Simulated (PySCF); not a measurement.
In(H)2(nPr) (C3H9In), SMILES CC[CH2][InH2].

Coordinates come from a PBE-D3(BJ)/def2-SVP optimisation. The structure was generated by enumeration; whether it is a known compound was not checked. The def2 effective core potentials stand for the cores of In; spin–orbit coupling is left out. One conformer was computed; it need not be the lowest.

Two levels are set side by side: PBE/def2-TZVP (PySCF) and r2SCAN/def2-TZVP (PySCF). Same geometry, gas phase. Differences are taken from unrounded values.

| quantity | PBE |
|---|---|
| orbital gap (eV) | 3.69 |
| highest occupied level (eV) | -5.99 |
| lowest empty level (eV) | -2.30 |
| dipole moment (D) | 0.83 |
| mean polarisability (bohr³) | 82.1 |

Problem. These are the PBE values. What does r2SCAN give? (An estimate is asked for; the answer gives what the named calculation found.)

Solution. 
```csv
quantity,r2SCAN,PBE minus r2SCAN
orbital gap (eV),4.20,-0.51
highest occupied level (eV),-6.19,0.20
lowest empty level (eV),-1.99,-0.31
dipole moment (D),0.79,0.03
mean polarisability (bohr³),80.1,2.0
```

Rough cost on one machine, each run with all the roots and properties that it gave: r2SCAN against PBE about 3 times.
